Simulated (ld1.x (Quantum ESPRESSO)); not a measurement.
Logarithmic derivatives: molybdenum, PAW

ld1.x (Quantum ESPRESSO) 7.5 input, shortened:

```
&input
   title='Mo', zed=42., rel=1, dft='PZ', iswitch=3,
   config='[Kr] 4d5 5s1 5p0'
 /
 &inputp
   pseudotype=3, lpaw=.true., tm=.true., lloc=-1, rcloc=1.95,
   nlcc=.true., new_core_ps=.true., rcore=1.10,
   which_augfun='BESSEL', rmatch_augfun=1.85
 /
6
4S  1  0   2.00   0.00  1.65  2.30  0.0
5S  2  0   1.00   0.00  1.65  2.30  0.0
4P  2  1   6.00   0.00  1.65  1.85  0.0
5P  3  1   0.00   0.00  1.65  1.85  0.0
4D  3  2   5.00   0.00  2.20  2.60  0.0
4D  3  2   0.00   0.05  2.20  2.60  0.0
 &test
   configts(1)='4s2 4p6 4d5 5s1 5p0'
 /
```

The phase is arctan(r·u′/u) with u = r·R(r), unwrapped; energies in Ry, scanned from -7 to 5 Ry. A pole is an energy at which the radial function vanishes at the test radius. The pseudo phase is shifted by a multiple of π to meet the all-electron one at the reference energy, and phase errors are pseudo minus all-electron; the curves can meet again beyond the range given. Levels narrower than the energy grid can be missing from the lists of poles.

Q: For each channel, where are the poles, and over which energies does the pseudopotential scatter like the atom?

A:

| channel | radius (bohr) | reference energy (Ry) | poles, all-electron | poles, pseudo | unbroken range about the reference energy with phases within 0.05 rad | phase error 1 Ry above the reference energy (rad) |
| --- | --- | --- | --- | --- | --- | --- |
| s | 2.84 | -0.32 | -4.72, 1.88 | -4.72, 1.92 | below 4.2 | +0.002 |
| p | 2.84 | -0.09 | -2.78, 2.97 | -2.78, 2.71 | below 3.3 | -0.009 |
| d | 2.84 | -0.29 | 0.09 | 0.09 | the whole range | -0.000 |

The ghost test of this file was not conclusive. Its overlap operator is not positive definite in a basis up to 400 Ry (lowest eigenvalue s -0.02), so the file is unfit for use: the generalised eigenproblem breaks down once the basis is large enough, and its test numbers describe a broken file.

Phases in the d channel:

```tsv
E (Ry)	all-electron	pseudo
-7.00	1.437	1.437
-6.74	1.435	1.435
-6.48	1.432	1.432
-6.22	1.429	1.429
-5.96	1.426	1.426
-5.70	1.423	1.423
-5.44	1.419	1.419
-5.18	1.415	1.415
-4.92	1.411	1.411
-4.66	1.406	1.407
-4.40	1.401	1.401
-4.14	1.396	1.396
-3.88	1.390	1.390
-3.62	1.383	1.383
-3.36	1.376	1.376
-3.10	1.367	1.367
-2.84	1.357	1.357
-2.58	1.346	1.346
-2.32	1.332	1.332
-2.06	1.314	1.315
-1.80	1.292	1.292
-1.54	1.262	1.262
-1.28	1.218	1.218
-1.02	1.143	1.143
-0.76	0.979	0.979
-0.50	0.346	0.345
-0.24	-1.136	-1.136
0.02	-1.525	-1.525
0.28	-1.661	-1.661
0.54	-1.744	-1.744
0.80	-1.815	-1.815
1.06	-1.893	-1.892
1.32	-1.992	-1.992
1.58	-2.145	-2.142
1.84	-2.417	-2.409
2.10	-2.938	-2.915
2.36	-3.623	-3.591
2.62	-4.068	-4.045
2.88	-4.296	-4.279
3.14	-4.424	-4.410
3.40	-4.505	-4.493
3.66	-4.561	-4.550
3.92	-4.603	-4.592
4.18	-4.636	-4.625
4.44	-4.663	-4.652
4.70	-4.687	-4.675
4.96	-4.707	-4.694
```

The run behind this needed 2.1 s on one thread (processor not recorded).
